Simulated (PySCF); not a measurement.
Isomers of H6O2Si3. Isolated molecules, 0 K electronic values unless said otherwise. One relaxed conformer stands for each flexible species; it need not be the lowest. Strings in code marks are SMILES.

These are PySCF with PBE-D3(BJ)/def2-TZVP // B3LYP-D3(BJ)/def2-TZVP values and carry that method's errors. All candidates: neutral, multiplicity 1. Excitations are Tamm–Dancoff values on a coarser integration grid. The basis has no diffuse functions, so Rydberg states are missing or too high.

| Item | Value |
|---|---|
| S1 excitation (TDA) | 2.82 eV |
| HOMO | -5.90 eV |
| HOMO–LUMO gap | 2.61 eV |

**Question.** Which member has these values?
A) `O=[Si](O)[SiH2][SiH3]` (Si–Si–O–H torsion -178°, O–Si–Si–Si torsion -108°)
B) `O=[Si]([SiH3])[SiH2]O` (Si–Si–Si–O torsion 1°, Si–Si–O–H torsion -179°)
C) `O[Si@@]1([SiH3])O[SiH2]1` (H–O–Si–Si torsion 178°)
D) `O[Si@@H]1O[SiH2][SiH2]1` (H–O–Si–Si torsion 179°)

**Answer.** B, `O=[Si]([SiH3])[SiH2]O` (Si–Si–Si–O torsion 1°, Si–Si–O–H torsion -179°). The others give `O[Si@@H]1O[SiH2][SiH2]1` (H–O–Si–Si torsion 179°): 5.03 eV, -6.28 eV, 4.79 eV; `O=[Si](O)[SiH2][SiH3]` (Si–Si–O–H torsion -178°, O–Si–Si–Si torsion -108°): 4.23 eV, -6.49 eV, 4.07 eV; `O[Si@@]1([SiH3])O[SiH2]1` (H–O–Si–Si torsion 178°): 4.52 eV, -5.55 eV, 3.82 eV
